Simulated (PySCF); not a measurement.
# Spinor energies of Cf⁸³⁺ (californium, charge +83)

Start: [Ne] 3s2 3p3; 3p1/2 filled at m_j = -1/2, +1/2; 3p3/2 filled at m_j = +3/2. Calculated with PySCF 2.14 in an uncontracted even-tempered set (17 s from 36 bohr⁻², ratio 2.4; 15 p from 46 bohr⁻², ratio 2.4; 4 d from 150 bohr⁻², ratio 2.6; 4 f from 230 bohr⁻², ratio 2.6): generalised Hartree-Fock with the X2C-1e Hamiltonian and a Gaussian nucleus; one run each with spin-orbit coupling (SO) switched off, then screened by Boettger's factors.

```tsv
spinor shell	electrons	ε, spin-free (eV)	ε, screened SO (eV)	weight of nominal j (screened SO)	rms radius, screened SO (bohr)
1s1/2	2	-144036.0	-143891.6	1.000	0.0138
2s1/2	2	-34051.2	-33997.7	1.000	0.0555
2p1/2	2	-29182.5	-33190.9	1.000	0.0461
3s1/2	2	-13591.4	-13572.6	1.000	0.135
3p1/2	2	-12239.5	-13283.3	1.000	0.127
3p3/2	1	-12239.5	-11833.7	1.000	0.143
```

(1) Where does 2p3/2 lie, and what is the 2p spin-orbit splitting (screened SO)?

```
   quantity     spin-free   screened SO
E (hartree)  -23399.47758  -23566.09723
        M_J           3/2           3/2
       ⟨J²⟩         3.750         3.750
       ⟨L²⟩         0.000         2.734
       ⟨S²⟩         3.750         1.532
```

Each row is a mean over spinors that exchange with the open shell spreads, by up to 41.058 eV (3s1/2).

Breit and QED terms are absent; they matter most for the inner s and p1/2 levels.

Densities and radii are taken from the X2C orbitals without a picture-change correction, which distorts them close to the nucleus.

Without spin-orbit coupling the j labels of p, d and f shells carry no meaning; the spin-free column gives the mean over the occupied spinors of each nl shell.

Results:

(1) At -27804.7 eV, 5386.2 eV above 2p1/2.

Cost: of two timed runs behind this, the shorter needed 4.5 s of wall time and the longer 9.1 s, on one thread of Arm Neoverse V1. The hosts were shared, so the times are rough. Work shared with other runs, such as the integrals, isn't counted.
